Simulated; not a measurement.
System: CNO, charge 0, multiplicity 2. SMILES: N#C[O]
Structure (B3LYP-D3(BJ)/def2-TZVP minimum search):
```
C
O 1 1.1754
N 1 1.2216 2 180.00
```
Charge 0, spin multiplicity 2.

Wanted: atomisation energy, in kcal/mol. Conventions: open shells spin-unrestricted; no spin-orbit coupling; no dispersion term unless named; six Cartesian d functions in 6-31G* and its kin unless marked 5d; valence correlation only; atomisation electronic, to ground-state atoms; non-relativistic. CBS(X,Y): correlation extrapolated as X^-3; Hartree-Fock from the larger set. Ab initio and DFT rows: single points at B3LYP-D3(BJ) geometries.

```
species  coefficient  E at B3LYP/6-31G*, Eh  E at B3LYP/def2-TZVPD, Eh
-------  -----------  ------------------------------  ----------------------------------
N#C[O]            -1                      -168.00082                          -168.07524
C atom            +1                       -37.84628                           -37.85953
N atom            +1                       -54.58449                           -54.60405
O atom            +1                       -75.06062                           -75.09698
```

Coupled cluster is a level with limits of its own, used here on species with T1 under 0.025 (0.045 for open shells) and stable references: CCSD(T)/CBS(cc-pVTZ,cc-pVQZ). Value to compare with, CCSD(T)/CBS(cc-pVTZ,cc-pVQZ): 315.0 kcal/mol. 1 Eh = 627.5095 kcal/mol.

Task: Work the quantity out at each level, and compare with CCSD(T)/CBS(cc-pVTZ,cc-pVQZ).

Result: 
- B3LYP/6-31G*: the sum of coefficient times E is 0.50943 Eh, or 319.67 kcal/mol. Result: 319.7 kcal/mol. Its difference against CCSD(T)/CBS(cc-pVTZ,cc-pVQZ) is 4.7 kcal/mol.
- B3LYP/def2-TZVPD: the sum of coefficient times E is 0.51468 Eh, or 322.97 kcal/mol. Result: 323.0 kcal/mol. Its difference against CCSD(T)/CBS(cc-pVTZ,cc-pVQZ) is 8.0 kcal/mol.
